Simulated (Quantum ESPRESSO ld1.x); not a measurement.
Results of a calculation; reference values are marked as such.
Trend from Li to Fr: ionisation energy by Delta-SCF between NIST ground configurations, and size. Code: ld1.x of Quantum ESPRESSO 7.5. Model: Dirac Kohn-Sham, relativistic LDA (MacDonald-Vosko exchange, VWN5 correlation), spin-unpolarised, spherical densities, point nucleus.

species,configuration,IE (eV),NIST (eV),kind,-e(HOMO) (eV),r at 0.001 e/bohr^3 (bohr)
Li,[He] 2s1,5.235,5.392,exp.,2.872 (2s1/2),4.15
K,[Ar] 4s1,4.400,4.341,exp.,2.425 (4s1/2),4.41
Rb,[Kr] 5s1,4.269,4.177,exp.,2.359 (5s1/2),4.55
Cs,[Xe] 6s1,3.990,3.894,exp.,2.221 (6s1/2),4.76
Fr,[Rn] 7s1,4.180,4.073,exp.,2.329 (7s1/2),4.93

Reference values: NIST Atomic Spectra Database (exp. = measured, semi-emp. = semi-empirical, theory = theoretical value adopted there). Spin polarisation and multiplet splitting are left out, so open shells lie too high by an amount that depends on their filling. Nuclear size, the Breit interaction and QED, all absent here, shift the 1s and 2s values of heavy ions.

Beside tabulated values, note that spin-unpolarised runs miss the spin-polarisation part of the exchange energy of open shells.

Time and hardware: 10 timed runs behind this needed 0.78 to 2 s of wall time each (median 1.3 s), on one thread (processor not recorded).
